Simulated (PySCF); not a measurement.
PySCF input file for C₃H₆ClFSi, SMILES C/C(Cl)=C/[SiH2]F, CAM-B3LYP/def2-TZVP. Coordinates come from a B3LYP-D3(BJ)/def2-SVP optimisation. The structure was generated by enumeration; whether it is a known compound was not checked. One conformer was computed; it need not be the lowest.

```python
import numpy as np
from pyscf import gto, scf, dft, lo
from pyscf.data import radii
from pyscf.prop.polarizability import rks as pol

mol = gto.M(
    atom='''
    C     1.41222489    2.29147569   -0.00000000
    C     0.51175449    1.09850819    0.00000000
    Cl   -1.20869116    1.52553067    0.00000000
    C     0.85154426   -0.19587053    0.00000000
    Si   -0.36924901   -1.60507418    0.00000000
    F     0.51692387   -2.97739364    0.00000000
    H     1.22362660    2.91841619   -0.88656567
    H     1.22362660    2.91841619    0.88656567
    H     2.46544899    1.97723167    0.00000000
    H     1.92457323   -0.42255452    0.00000000
    H    -1.21274810   -1.61131480   -1.22323245
    H    -1.21274811   -1.61131480    1.22323244
    ''',
    basis='def2-TZVP',
    charge=0,
    spin=0,
    symmetry=True,
    max_memory=1600,
    verbose=4,
)
mf = dft.RKS(mol, xc='cam-b3lyp').density_fit(auxbasis='def2-universal-jkfit')
mf.grids.level = 3
mf.conv_tol = 1e-10
mf.max_cycle = 100
mf.kernel()
mf.analyze()

# [left out here: the lines that compute and print the populations, bond orders and multipoles]
```

Log of the run:

```
PySCF version 2.14.0

[INPUT] verbose = 4
[INPUT] num. atoms = 12
[INPUT] num. electrons = 64
[INPUT] charge = 0
[INPUT] spin (= nelec alpha-beta = 2S) = 0
[INPUT] symmetry True subgroup None
[INPUT] Mole.unit = angstrom
[INPUT] Symbol           X                Y                Z      unit          X                Y                Z       unit  Magmom
[INPUT]  1 C      1.412224890000   2.291475690000   0.000000000000 AA    2.668718268394   4.330261475199   0.000000000000 Bohr   0.0
[INPUT]  2 C      0.511754490000   1.098508190000   0.000000000000 AA    0.967075829116   2.075879624692   0.000000000000 Bohr   0.0
[INPUT]  3 Cl    -1.208691160000   1.525530670000   0.000000000000 AA   -2.284095261583   2.882835160924   0.000000000000 Bohr   0.0
[INPUT]  4 C      0.851544260000  -0.195870530000   0.000000000000 AA    1.609185434345  -0.370141657573   0.000000000000 Bohr   0.0
[INPUT]  5 Si    -0.369249010000  -1.605074180000   0.000000000000 AA   -0.697779500667  -3.033150609811   0.000000000000 Bohr   0.0
[INPUT]  6 F      0.516923870000  -2.977393640000   0.000000000000 AA    0.976844541550  -5.626458544622   0.000000000000 Bohr   0.0
[INPUT]  7 H      1.223626600000   2.918416190000  -0.886565670000 AA    2.312319152733   5.515007316597  -1.675366307742 Bohr   0.0
[INPUT]  8 H      1.223626600000   2.918416190000   0.886565670000 AA    2.312319152733   5.515007316597   1.675366307742 Bohr   0.0
[INPUT]  9 H      2.465448990000   1.977231670000   0.000000000000 AA    4.659023365186   3.736426341116   0.000000000000 Bohr   0.0
[INPUT] 10 H      1.924573230000  -0.422554520000   0.000000000000 AA    3.636916311370  -0.798512315497   0.000000000000 Bohr   0.0
[INPUT] 11 H     -1.212748100000  -1.611314800000  -1.223232450000 AA   -2.291761767087  -3.044943672458  -2.311574317181 Bohr   0.0
[INPUT] 12 H     -1.212748110000  -1.611314800000   1.223232440000 AA   -2.291761785984  -3.044943672458   2.311574298283 Bohr   0.0

nuclear repulsion = 345.10451509936
point group symmetry = Cs
symmetry origin: [ 5.90539430e-10  4.13377606e-09 -2.95269705e-10]
symmetry axis x: [ 1.00000000e+00 -1.35537352e-09 -1.80168095e-12]
symmetry axis y: [-1.35537352e-09 -1.00000000e+00 -7.45493336e-11]
symmetry axis z: [ 1.80168085e-12 -7.45493335e-11  1.00000000e+00]
num. orbitals of irrep A' = 156
num. orbitals of irrep A" = 78
number of shells = 94
number of NR pGTOs = 358
number of NR cGTOs = 234
basis = def2-TZVP
ecp = {}


[settings echo left out]
init E= -967.966889704363
HOMO (A") = -0.284881648944618  LUMO (A") = -0.0487951407127625  gap/eV = 6.42424
cycle= 1 E= -967.472321570075  delta_E= 0.495  |g|= 0.666  |ddm|= 2.63
HOMO (A") = -0.328923414617901  LUMO (A") = -0.00803624750654386  gap/eV = 8.73178
cycle= 2 E= -967.431367585632  delta_E= 0.041  |g|= 0.902  |ddm|= 1.12
HOMO (A") = -0.323753992008347  LUMO (A") = 0.0107204427031267  gap/eV = 9.10151
cycle= 3 E= -967.556758609981  delta_E= -0.125  |g|= 0.0599  |ddm|=  0.7
HOMO (A") = -0.332546959275252  LUMO (A") = 0.00686084952581467  gap/eV = 9.23576
cycle= 4 E= -967.557504663906  delta_E= -0.000746  |g|= 0.0252  |ddm|= 0.0733
HOMO (A") = -0.329471925977399  LUMO (A") = 0.00991857524716266  gap/eV = 9.23529
cycle= 5 E= -967.557647019344  delta_E= -0.000142  |g|= 0.00445  |ddm|= 0.0285
HOMO (A") = -0.329838239920925  LUMO (A") = 0.00936655029644662  gap/eV = 9.23023
cycle= 6 E= -967.557652363664  delta_E= -5.34e-06  |g|= 0.00251  |ddm|= 0.00636
HOMO (A") = -0.32972409190962  LUMO (A") = 0.00958141663047662  gap/eV = 9.23297
cycle= 7 E= -967.557653788325  delta_E= -1.42e-06  |g|= 0.000599  |ddm|= 0.0026
HOMO (A") = -0.329747465444445  LUMO (A") = 0.00955179713285226  gap/eV = 9.23280
cycle= 8 E= -967.557653900622  delta_E= -1.12e-07  |g|= 0.000372  |ddm|= 0.000874
HOMO (A") = -0.329749672439853  LUMO (A") = 0.00955443159788949  gap/eV = 9.23293
cycle= 9 E= -967.557653933846  delta_E= -3.32e-08  |g|= 7.07e-05  |ddm|= 0.000366
HOMO (A") = -0.329745718541517  LUMO (A") = 0.00956218253088892  gap/eV = 9.23304
cycle= 10 E= -967.557653935463  delta_E= -1.62e-09  |g|= 3.72e-05  |ddm|= 0.000121
HOMO (A") = -0.329749083777928  LUMO (A") = 0.00955933118204477  gap/eV = 9.23305
cycle= 11 E= -967.557653935803  delta_E= -3.4e-10  |g|= 1.59e-05  |ddm|= 4.69e-05
HOMO (A") = -0.329747668447105  LUMO (A") = 0.00956022925127797  gap/eV = 9.23304
cycle= 12 E= -967.557653935847  delta_E= -4.43e-11  |g|= 4.46e-06  |ddm|= 1.33e-05
HOMO (A") = -0.329747974042697  LUMO (A") = 0.00956023900018543  gap/eV = 9.23305
Extra cycle  E= -967.557653935849  delta_E= -1.36e-12  |g|= 4.83e-06  |ddm|= 7.23e-06
converged SCF energy = -967.557653935849
**** SCF Summaries ****
Total Energy =                        -967.557653935848748
Nuclear Repulsion Energy =             345.104515099359844
One-electron Energy =                -2020.690131738536365
Two-electron Energy =                  708.027962703327717
Two-electron Coulomb Energy =          786.158468552478780
[...]
pop of  2 Cl 3px          1.31944
pop of  2 Cl 3py          1.92661
pop of  2 Cl 3pz          1.93816
pop of  2 Cl 4px          0.00436
pop of  2 Cl 4py          0.00237
pop of  2 Cl 4pz          0.00137
pop of  2 Cl 5px          0.00032
pop of  2 Cl 5py          0.00014
pop of  2 Cl 5pz          0.00009
pop of  2 Cl 6px          0.00006
pop of  2 Cl 6py          0.00019
pop of  2 Cl 6pz          0.00009
pop of  2 Cl 3dxy         0.00282
pop of  2 Cl 3dyz         0.00067
pop of  2 Cl 3dz^2        0.00260
pop of  2 Cl 3dxz         0.00353
pop of  2 Cl 3dx2-y2      0.00613
pop of  2 Cl 4dxy         0.00033
pop of  2 Cl 4dyz         0.00002
pop of  2 Cl 4dz^2        0.00001
pop of  2 Cl 4dxz         0.00007
pop of  2 Cl 4dx2-y2      0.00019
pop of  2 Cl 4f-3         0.00022
pop of  2 Cl 4f-2         0.00006
pop of  2 Cl 4f-1         0.00004
pop of  2 Cl 4f+0         0.00010
pop of  2 Cl 4f+1         0.00022
pop of  2 Cl 4f+2         0.00010
pop of  2 Cl 4f+3         0.00028
pop of  3 C 1s            1.99989
pop of  3 C 2s            1.06048
pop of  3 C 3s            0.00286
pop of  3 C 4s            0.00208
pop of  3 C 5s            0.00025
pop of  3 C 2px           1.15940
pop of  3 C 2py           1.11990
pop of  3 C 2pz           1.04957
pop of  3 C 3px           0.00279
pop of  3 C 3py           0.00369
pop of  3 C 3pz           0.00561
pop of  3 C 4px           0.00066
pop of  3 C 4py           0.00168
pop of  3 C 4pz           0.00045
pop of  3 C 3dxy          0.00218
pop of  3 C 3dyz          0.00044
pop of  3 C 3dz^2         0.00258
pop of  3 C 3dxz          0.00037
pop of  3 C 3dx2-y2       0.00130
pop of  3 C 4dxy          0.00047
pop of  3 C 4dyz          0.00033
pop of  3 C 4dz^2         0.00017
pop of  3 C 4dxz          0.00010
pop of  3 C 4dx2-y2       0.00061
pop of  3 C 4f-3          0.00052
pop of  3 C 4f-2          0.00003
pop of  3 C 4f-1          0.00059
pop of  3 C 4f+0          0.00035
pop of  3 C 4f+1          0.00056
pop of  3 C 4f+2          0.00004
pop of  3 C 4f+3          0.00086
pop of  4 Si 1s           1.99999
pop of  4 Si 2s           1.99963
pop of  4 Si 3s           0.98970
pop of  4 Si 4s           0.00621
pop of  4 Si 5s           0.00037
pop of  4 Si 2px          1.99984
pop of  4 Si 2py          1.99984
pop of  4 Si 2pz          1.99985
pop of  4 Si 3px          0.64596
pop of  4 Si 3py          0.44560
pop of  4 Si 3pz          0.84308
pop of  4 Si 4px          0.01239
pop of  4 Si 4py          0.01151
pop of  4 Si 4pz          0.01236
pop of  4 Si 5px          0.00123
pop of  4 Si 5py          0.00214
pop of  4 Si 5pz          0.00054
pop of  4 Si 6px          0.00012
pop of  4 Si 6py          0.00017
pop of  4 Si 6pz          0.00007
pop of  4 Si 3dxy         0.00913
pop of  4 Si 3dyz         0.00952
pop of  4 Si 3dz^2        0.00679
pop of  4 Si 3dxz         0.01391
pop of  4 Si 3dx2-y2      0.00830
pop of  4 Si 4dxy         0.00343
pop of  4 Si 4dyz         0.00051
pop of  4 Si 4dz^2        0.00215
pop of  4 Si 4dxz         0.00303
pop of  4 Si 4dx2-y2      0.00276
pop of  4 Si 4f-3         0.00081
pop of  4 Si 4f-2         0.00037
pop of  4 Si 4f-1         0.00019
pop of  4 Si 4f+0         0.00031
pop of  4 Si 4f+1         0.00116
pop of  4 Si 4f+2         0.00007
pop of  4 Si 4f+3         0.00073
pop of  5 F 1s            1.99996
pop of  5 F 2s            1.84205
pop of  5 F 3s            0.00157
pop of  5 F 4s            0.00049
pop of  5 F 5s            0.00004
pop of  5 F 2px           1.88906
pop of  5 F 2py           1.83021
pop of  5 F 2pz           1.93614
pop of  5 F 3px           0.00211
pop of  5 F 3py           0.00124
pop of  5 F 3pz           0.00308
pop of  5 F 4px           0.00042
pop of  5 F 4py           0.00074
pop of  5 F 4pz           0.00012
pop of  5 F 3dxy          0.00303
pop of  5 F 3dyz          0.00126
pop of  5 F 3dz^2         0.00112
pop of  5 F 3dxz          0.00048
pop of  5 F 3dx2-y2       0.00200
pop of  5 F 4dxy          0.00053
pop of  5 F 4dyz          0.00020
pop of  5 F 4dz^2         0.00020
pop of  5 F 4dxz          0.00007
pop of  5 F 4dx2-y2       0.00031
pop of  5 F 4f-3          0.00005
pop of  5 F 4f-2          0.00003
pop of  5 F 4f-1          0.00004
pop of  5 F 4f+0          0.00002
pop of  5 F 4f+1          0.00002
pop of  5 F 4f+2          0.00001
pop of  5 F 4f+3          0.00010
pop of  6 H 1s            0.85976
pop of  6 H 2s            0.00410
pop of  6 H 3s            0.00250
pop of  6 H 2px           0.00004
pop of  6 H 2py           0.00031
pop of  6 H 2pz           0.00047
pop of  7 H 1s            0.85976
pop of  7 H 2s            0.00410
pop of  7 H 3s            0.00250
pop of  7 H 2px           0.00004
pop of  7 H 2py           0.00031
pop of  7 H 2pz           0.00047
pop of  8 H 1s            0.86681
pop of  8 H 2s            0.00376
pop of  8 H 3s            0.00234
pop of  8 H 2px           0.00075
pop of  8 H 2py           0.00004
pop of  8 H 2pz           0.00001
pop of  9 H 1s            0.85490
pop of  9 H 2s            0.00428
pop of  9 H 3s            0.00251
pop of  9 H 2px           0.00069
pop of  9 H 2py           0.00011
pop of  9 H 2pz           0.00020
pop of  10 H 1s           1.10520
pop of  10 H 2s           0.00328
pop of  10 H 3s           0.00101
pop of  10 H 2px          0.00149
pop of  10 H 2py          0.00019
pop of  10 H 2pz          0.00351
pop of  11 H 1s           1.10520
pop of  11 H 2s           0.00328
pop of  11 H 3s           0.00101
pop of  11 H 2px          0.00149
pop of  11 H 2py          0.00019
pop of  11 H 2pz          0.00351
 [note: PySCF takes these on meta-Lowdin orbitals]
 ** Mulliken atomic charges  **
charge of    0C =     -0.33182
charge of    1C =      0.08628
charge of    2Cl =     -0.08301
charge of    3C =     -0.42082
charge of    4Si =      0.96624
charge of    5F =     -0.51673
charge of    6H =      0.13282
charge of    7H =      0.13282
charge of    8H =      0.12629
charge of    9H =      0.13731
charge of   10H =     -0.11469
charge of   11H =     -0.11469
Dipole moment(X, Y, Z, Debye):  1.16030,  2.14449, -0.00000
Mulliken charges [-0.3485  0.1145 -0.1066 -0.3357  0.5633 -0.3431  0.1413  0.1413  0.1293
  0.1414 -0.0486 -0.0486] spin [0. 0. 0. 0. 0. 0. 0. 0. 0. 0. 0. 0.]
lowdin charges [-0.292  -0.4531  0.3787 -0.2994  0.2168 -0.0317  0.1365  0.1365  0.1348
  0.1532 -0.04   -0.04  ] spin [0. 0. 0. 0. 0. 0. 0. 0. 0. 0. 0. 0.]
meta_lowdin charges [-0.3318  0.0863 -0.083  -0.4208  0.9662 -0.5167  0.1328  0.1328  0.1263
  0.1373 -0.1147 -0.1147] spin [0. 0. 0. 0. 0. 0. 0. 0. 0. 0. 0. 0.]
IAO charges [-0.4171  0.0631 -0.0608 -0.5033  1.1287 -0.5511  0.1618  0.1618  0.1546
  0.1662 -0.1519 -0.1519] spin [0. 0. 0. 0. 0. 0. 0. 0. 0. 0. 0. 0.]
bond order C1-C2: Mayer 0.920, Wiberg (Lowdin) 1.301
bond order C1-Cl3: Mayer 0.015, Wiberg (Lowdin) 0.140
bond order C2-Cl3: Mayer 1.072, Wiberg (Lowdin) 1.557
bond order C1-C4: Mayer 0.023, Wiberg (Lowdin) 0.210
bond order C2-C4: Mayer 1.804, Wiberg (Lowdin) 2.033
bond order Cl3-C4: Mayer 0.028, Wiberg (Lowdin) 0.208
bond order C2-Si5: Mayer 0.037, Wiberg (Lowdin) 0.253
bond order Cl3-Si5: Mayer 0.066, Wiberg (Lowdin) 0.116
bond order C4-Si5: Mayer 0.969, Wiberg (Lowdin) 1.110
bond order Si5-F6: Mayer 1.043, Wiberg (Lowdin) 1.669
bond order C1-H7: Mayer 0.958, Wiberg (Lowdin) 0.886
bond order C1-H8: Mayer 0.958, Wiberg (Lowdin) 0.886
bond order C1-H9: Mayer 0.981, Wiberg (Lowdin) 0.887
bond order C2-H10: Mayer -0.008, Wiberg (Lowdin) 0.122
bond order C4-H10: Mayer 0.937, Wiberg (Lowdin) 0.820
bond order Si5-H11: Mayer 0.949, Wiberg (Lowdin) 0.935
bond order Si5-H12: Mayer 0.949, Wiberg (Lowdin) 0.935
dipole / D [ 1.1603  2.1445 -0.    ] traceless quadrupole (Buckingham) / D A [[ 4.6124  6.9937  0.    ]
 [ 6.9937 -4.6725  0.    ]
 [ 0.      0.      0.0602]]
ESP charges [-0.5942  0.2258 -0.1086 -0.3731  0.5503 -0.2859  0.1924  0.1924  0.1881
  0.19   -0.0886 -0.0886]
Isotropic polarizability 72.7068110344
Polarizability anisotropy 31.4715661589
```

The calculation finished and met its thresholds.

Cost: roughly 3 core-minutes.
